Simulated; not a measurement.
Cl XV, configuration [He] 2s0.5 3s0.5 (fractional occupations, a model configuration). All-electron calculation, non-relativistic Kohn-Sham, LDA (Slater exchange, VWN5 correlation), spin-polarised, spherical densities, point nucleus; open shells are filled with parallel spins first. Program: a radial shooting solver on a logarithmic mesh with Libxc functionals.

Normalised radial functions P(r) = r R(r), r in bohr:

r	2s down
0.002958	0.1284
0.003309	0.1427
0.003672	0.1574
0.004107	0.1747
0.004557	0.1924
0.005097	0.2132
0.005701	0.2360
0.006326	0.2590
0.007075	0.2859
0.007914	0.3151
0.008781	0.3444
0.009822	0.3782
0.0109	0.4117
0.01219	0.4501
0.01363	0.4906
0.01513	0.5299
0.01692	0.5737
0.01893	0.6185
0.021	0.6605
0.02349	0.7052
0.02607	0.7452
0.02916	0.7854
0.03261	0.8209
0.03618	0.8480
0.04047	0.8685
0.04491	0.8773
0.05023	0.8730
0.05618	0.8512
0.06234	0.8125
0.06973	0.7480
0.07799	0.6569
0.08654	0.5464
0.0968	0.3982
0.1074	0.2332
0.1201	0.0277
0.1344	-0.2032
0.1491	-0.4348
0.1668	-0.6943
0.1865	-0.9529
0.207	-1.1801
0.2315	-1.3965
0.2569	-1.5579
0.2873	-1.6760
0.3214	-1.7258
0.3566	-1.7061
0.3989	-1.6150
0.4426	-1.4729
0.495	-1.2725
0.5537	-1.0432
0.6144	-0.8243
0.6872	-0.6024
0.7686	-0.4112
0.8529	-0.2696
0.954	-0.1579
1.059	-0.0885
1.184	-0.0429
1.324	-0.0186
1.469	-0.0076
1.644	-0.0026
1.838	-0.0007
2.04	-0.0002
2.282	0.0000
2.532	0.0000
2.832	0.0000

2s down (empty): eigenvalue -773.79 eV, 1 radial node at r = 0.122 bohr, <r> = 0.380 bohr, 90 % of the charge inside 0.581 bohr.

Cost: the calculation behind this took 0.07 s of wall time on one thread (processor not recorded).
